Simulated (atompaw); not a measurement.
**Plane-wave convergence, PAW (atompaw) potential for thorium (Th)**

| Item | Value |
| --- | --- |
| Element | thorium (Th) |
| Generator | atompaw 4.2.0.5 |
| Type | PAW |
| Functional | LDA (PW92) |
| Relativity | scalar-relativistic |
| Frozen core | [Xe] 4f14 5d10 6s2 |
| Valence charge | 10 |
| Reference configuration | 5f0 6p6 6d2 7s2 7p0 |
| Partial waves | 7s (bound): rc 3.00 bohr; 7s channel at 0.05 Ry: rc 3.00 bohr; 6p (bound): rc 3.00 bohr; 7p (bound, empty): rc 3.00 bohr; 6d (bound): rc 3.00 bohr; 6d channel at 2.35 Ry: rc 3.00 bohr; 5f (bound, empty): rc 3.00 bohr; 5f channel at 0.05 Ry: rc 3.00 bohr |
| Local potential | bessel scheme, radius 2.10 bohr |
| Core correction | smooth core density matched at 2.55 bohr |
| Augmentation charge | besselshape compensation charge, radius 2.75 bohr; PAW radius 3.00 bohr; waves and projectors: custom rrkj gramschmidtortho |

The pseudo-atom Hamiltonian at the reference potential is diagonalised in spherical Bessel functions j_l(qr) that vanish at 20 bohr, with q² up to the cutoff. All-electron valence levels (Ry): 7s -0.3357, 6p -1.7257, 7p -0.0981, 6d -0.2357, 5f -0.2934.

Question: How do the lowest levels (Ry) of each channel move with the cutoff, and are there ghosts?

Answer:

```tsv
cutoff (Ry)	s #1	s #2	s #3	p #1	p #2	d #1	f #1	f #2	Σ f·Δε (mRy)
8	-3.3335	-0.3356	0.0014	-1.7241	-0.0844	-0.2330	-0.2588	0.0978	15.1
10	-3.3460	-0.3357	0.0014	-1.7254	-0.0900	-0.2352	-0.2822	0.0976	2.8
12	-3.3526	-0.3357	0.0014	-1.7254	-0.0954	-0.2356	-0.2904	0.0975	1.8
15	-3.3551	-0.3357	0.0014	-1.7256	-0.0979	-0.2356	-0.2931	0.0974	0.6
18	-3.3555	-0.3357	0.0014	-1.7256	-0.0979	-0.2357	-0.2932	0.0973	0.3
21	-3.3556	-0.3357	0.0014	-1.7256	-0.0980	-0.2357	-0.2933	0.0973	0.2
400	-3.3556	-0.3357	0.0014	-1.7257	-0.0981	-0.2357	-0.2934	0.0973	0.0
```

Result: ghost state, extra bound levels that the all-electron valence spectrum of the same l lacks: s at -45.7 eV (a true bound ghost makes a file unfit for plane-wave use); 10 mRy is reached at 10 Ry and 1 mRy at 15 Ry.

Timing: the atompaw run behind this needed 9.3 s (wall time) on one thread (processor not recorded).
